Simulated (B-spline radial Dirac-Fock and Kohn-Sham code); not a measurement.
**Ionisation of each subshell: Fr¹⁴⁺**

System: the Fr¹⁴⁺ ion, configuration [Xe] 4f14 5d5; nuclear rms radius 5.6951 fm (A = 223).

The computed values come from an atomic code on a B-spline grid: multi-electron Dirac-Fock with separately optimised hole states, Breit and Lamb-shift corrections added in first order. Correlation and solid-state effects are left out. Energies are counted from the vacuum level.

All terms are in eV, carry their sign (relaxation lowers the binding energy) and add up to the binding energy; ⟨r⟩ is the mean radius of the orbital in the initial state.

```csv
subshell,−ε (Koopmans),relaxation,Gaunt,retardation,QED,binding energy,⟨r⟩ (bohr)
1s,102096.9,-92.23,-437.23,41.76,-210.12,101399.1,0.015
2s,19047.2,-52.51,-51.57,3.90,-33.55,18913.4,0.061
2p1/2,18312.6,-57.88,-87.50,8.72,-1.78,18174.2,0.050
2p3/2,15399.4,-52.85,-57.00,13.12,-4.10,15298.5,0.060
3s,4967.6,-26.80,-9.95,0.73,-7.89,4923.6,0.160
3p1/2,4636.1,-28.21,-17.06,1.43,-0.64,4591.7,0.151
3p3/2,3967.2,-25.48,-10.70,2.60,-1.08,3932.5,0.168
3d3/2,3436.7,-28.89,-7.63,0.73,0.57,3401.5,0.145
3d5/2,3298.4,-27.96,-5.31,0.80,0.21,3266.2,0.151
4s,1434.0,-8.93,-2.25,0.17,-2.05,1420.9,0.349
4p1/2,1286.2,-9.01,-3.91,0.32,-0.12,1273.5,0.349
4p3/2,1114.4,-7.63,-2.23,0.61,-0.24,1104.9,0.383
4d3/2,875.3,-7.84,-1.23,0.11,0.16,866.4,0.383
4d5/2,842.9,-7.42,-0.70,0.13,0.08,835.0,0.394
4f5/2,529.7,-7.87,0.07,-0.07,0.13,522.0,0.390
4f7/2,521.8,-7.65,0.31,-0.06,0.10,514.5,0.395
5s,486.6,-1.38,-0.53,0.04,-0.50,484.3,0.737
5p1/2,427.0,-1.30,-0.86,0.07,-0.02,424.9,0.766
5p3/2,386.6,-1.02,-0.47,0.14,-0.05,385.2,0.831
5d,296.5,-0.76,-0.13,0.02,0.03,295.6,0.935
```

For the deepest level, K (1s), the Breit terms make up -0.390 % of the binding energy, QED -0.207 % and orbital relaxation -0.091 %.

Spin-orbit splittings: 2p 2875.6 eV, 3p 659.1 eV, 3d 135.3 eV, 4p 168.6 eV, 4d 31.42 eV, 4f 7.45 eV, 5p 39.66 eV.

Going to the tabulated ground configuration of the next ion removes an electron from O4,5 (5d), computed at 295.6 eV. NIST lists 293 ± 3 eV as the ionisation energy of this species (theoretical), -2.64 eV from the computed value, within the stated uncertainty.
